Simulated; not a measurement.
Results of a calculation; reference values are marked as such.
All-electron atom: Fr4+ in [Hg] 6p2.75 5f0.25 (fractional occupations, a model configuration). Level of theory: scalar-relativistic Kohn-Sham, PBE, spin-unpolarised, spherical densities, finite nucleus; Fermi nuclear charge, rms radius 5.6951 fm (a radial shooting solver on a logarithmic mesh with Libxc functionals).

Radial electron density D(r) = 4 pi r^2 rho(r):

```
   r/bohr * D(r) (the largest magnitude, 167, reaches the edge; | marks zero)
  0.00104 |     *
 0.001211 |      *
 0.001398 |        *
 0.001628 |         *
  0.00188 |           *
 0.002188 |              *
 0.002548 |                 *
 0.002942 |                    *
 0.003425 |                       *
 0.003956 |                          *
 0.004605 |                              *
 0.005318 |                                 *
 0.006191 |                                    *
  0.00715 |                                      *
 0.008324 |                                       *
  0.00969 |                                        *
  0.01119 |                                       *
  0.01303 |                                      *
  0.01505 |                                    *
  0.01752 |                                   *
  0.02023 |                                   *
  0.02355 |                                     *
   0.0272 |                                         *
  0.03166 |                                              *
  0.03686 |                                                   *
  0.04257 |                                                      *
  0.04956 |                                                      *
  0.05723 |                                                   *
  0.06663 |                                              *
  0.07695 |                                           *
  0.08958 |                                            *
   0.1035 |                                               *
   0.1204 |                                                   *
   0.1402 |                                                  *
   0.1619 |                                            *
   0.1885 |                                   *
   0.2177 |                              *
   0.2534 |                               *
   0.2927 |                                   *
   0.3407 |                                   *
   0.3935 |                              *
   0.4581 |                     *
   0.5333 |              *
   0.6159 |           *
    0.717 |          *
   0.8281 |         *
    0.964 |       *
    1.113 |     *
    1.296 |   *
    1.497 |  *
    1.743 | *
    2.029 |*
    2.343 |*
    2.727 *
     3.15 *
    3.667 *
    4.235 *
     4.93 *
    5.694 *
```

D(r) has 4 maxima, at r = 0.00954, 0.0457, 0.127, 0.320 bohr, and minima at 0.0188, 0.0814, 0.228 bohr, inside which lie 1.85, 10.95, 30.12 electrons.

The calculation behind this took 0.21 s of wall time on one thread (processor not recorded).
